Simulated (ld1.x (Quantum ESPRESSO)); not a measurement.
# BLYP RRKJ dataset for Ti (Z = 22), scalar-relativistic all-electron reference.

Input for ld1.x (Quantum ESPRESSO) 7.5:

```
&input
   title='Ti', zed=22., rel=1, dft='BLYP', iswitch=3,
   config='[Ar] 3d2 4s1 4p0 4f-2',
   nld=4, rlderiv=1.25, eminld=-7.0, emaxld=5.0, deld=0.02
 /
 &inputp
   pseudotype=2, tm=.false., rho0=0.01, lloc=2,
   nlcc=.false.,
   file_pseudopw='Ti.UPF', file_wfcaegen='ae.wfc', file_wfcncgen='nc.wfc', file_beta='beta', file_chi='chi'
 /
4
3S  1  0   2.00   0.00  1.15  1.15  0.0
3P  2  1   6.00   0.00  1.05  1.05  0.0
4F  4  3  -2.00  -0.05  0.90  0.90  0.0
3D  3  2   2.00   0.00  1.10  1.10  0.0
 &test
   configts(1)='3s2 3p6 3d2 4s1 4p0'
 /
```

Command:

```bash
ld1.x < Ti.in > Ti.out
```

Output (shortened: banner, matrices, multipoles, cross overlaps and the repeated all-electron block are left out):

```
Program LD1 v.7.5
     --------------------------- All-electron run ----------------------------

     Ti
     scalar relativistic calculation

     atomic number is 22.00
     dft =BLYP   lsd =0 sic =0 latt =0  beta=0.20 tr2=1.0E-14
     Exchange-correlation= BLYP
                           (   1   3   1   3   0   0   0)
     mesh =1177 r(mesh) = 100.37945 a.u. xmin = -7.00 dx = 0.01250
     1 Ry =  13.60569312 eV, c = 137.03599908

     n l     nl                  e(Ry)          e(Ha)          e(eV)
     1 0     1S 1( 2.00)      -358.5452      -179.2726     -4878.2555
     2 0     2S 1( 2.00)       -39.9965       -19.9982      -544.1799
     2 1     2P 1( 6.00)       -33.2010       -16.6005      -451.7223
     3 0     3S 1( 2.00)        -5.1216        -2.5608       -69.6827
     3 1     3P 1( 6.00)        -3.3796        -1.6898       -45.9823
     3 2     3D 1( 2.00)        -0.8311        -0.4155       -11.3073
     4 0     4S 1( 1.00)        -0.7633        -0.3816       -10.3846
     4 1     4P 1( 0.00)        -0.4858        -0.2429        -6.6099

     final scf error:  7.1E-15 reached in  33 iterations

     Etot =   -1707.132993 Ry,    -853.566497 Ha,  -23226.727628 eV

     Ekin =    1721.618161 Ry,     860.809081 Ha,   23423.808379 eV
     Encl =   -4047.033970 Ry,   -2023.516985 Ha,  -55062.702250 eV
     Eh   =     702.350715 Ry,     351.175357 Ha,    9555.968293 eV
     Exc  =     -84.067900 Ry,     -42.033950 Ha,   -1143.802049 eV

     normalization and overlap integrals

     s(1S/1S) =  1.000000  <r> =   0.0696  <r2> =    0.0065  r(max) =   0.0455
     s(2S/2S) =  1.000000  <r> =   0.3250  <r2> =    0.1250  r(max) =   0.2682
     s(2P/2P) =  1.000000  <r> =   0.2899  <r2> =    0.1037  r(max) =   0.2196
     s(3S/3S) =  1.000000  <r> =   1.0072  <r2> =    1.1711  r(max) =   0.8685
     s(3P/3P) =  1.000000  <r> =   1.0860  <r2> =    1.3910  r(max) =   0.9016
     s(3D/3D) =  1.000000  <r> =   1.5251  <r2> =    3.0568  r(max) =   0.9719
     s(4S/4S) =  1.000000  <r> =   3.1778  <r2> =   11.4978  r(max) =   2.7427
     s(4P/4P) =  1.000000  <r> =   3.9401  <r2> =   17.7688  r(max) =   3.3500

     ------------------------ End of All-electron run ------------------------

     --------------------- Generating NC pseudopotential ---------------------

      Generating local pot.: lloc=2, matching radius rcloc =   1.1000

      Wfc   3S  rcut= 1.143  Estimated cut-off energy=       37.38 Ry
      Using 4 Bessel functions for this wfc, rho(0) = 0.010
      This function has    0 nodes for 0 < r <    1.143

      Wfc   3P  rcut= 1.061  Estimated cut-off energy=      156.36 Ry
      This function has    0 nodes for 0 < r <    1.061

      Wfc   4F  rcut= 0.890  Estimated cut-off energy=      353.14 Ry
      This function has    0 nodes for 0 < r <    0.890

     ------------------- End of pseudopotential generation -------------------

     Computing logarithmic derivative in   1.25574
     Message from routine run_pseudo:
     Warning: convergence not achieved
     Computing logarithmic derivative in   1.25574
     Computing the partial wave expansion
     R is outside the sphere for l=    0 j= 0.00
     R is outside the sphere for l=    1 j= 0.00
       no projector for channel:   2
     R is outside the sphere for l=    3 j= 0.00

     ---------------------- Testing the pseudopotential ----------------------

     Ti
     scalar relativistic calculation

     atomic number is 22.00   valence charge is 12.00
     dft =BLYP   lsd =0 sic =0 latt =0  beta=0.20 tr2=1.0E-14
     mesh =1177 r(mesh) = 100.37945 xmin = -7.00 dx = 0.01250

     n l     nl             e AE (Ry)        e PS (Ry)    De AE-PS (Ry)
     1 0     3S   1( 2.00)       -5.12159       -5.12160        0.00002
     2 1     3P   1( 6.00)       -3.37963       -3.37967        0.00003
     3 2     3D   1( 2.00)       -0.83107       -0.83104       -0.00003
     2 0     4S   1( 1.00)       -0.76326       -0.77376        0.01050  !
     3 1     4P   1( 0.00)       -0.48582       -0.48610        0.00028

     eps = 4.0E-11  iter =201

     Etot =   -1707.132993 Ry,    -853.566497 Ha,  -23226.727628 eV
     Etotps =  -115.359524 Ry,     -57.679762 Ha,   -1569.546276 eV

     Ekin =      49.754330 Ry,      24.877165 Ha,     676.942139 eV
     Encl =    -260.322759 Ry,    -130.161380 Ha,   -3541.871574 eV
     Ehrt =      86.454394 Ry,      43.227197 Ha,    1176.271950 eV
     Ecxc =     -13.805275 Ry,      -6.902638 Ha,    -187.830337 eV
     Epseu=      22.559788 Ry,      11.279894 Ha,     306.941547 eV

     ---------------------- End of pseudopotential test ----------------------
```

Generation and configuration tests took about 4.7 s on one core of a shared server CPU.
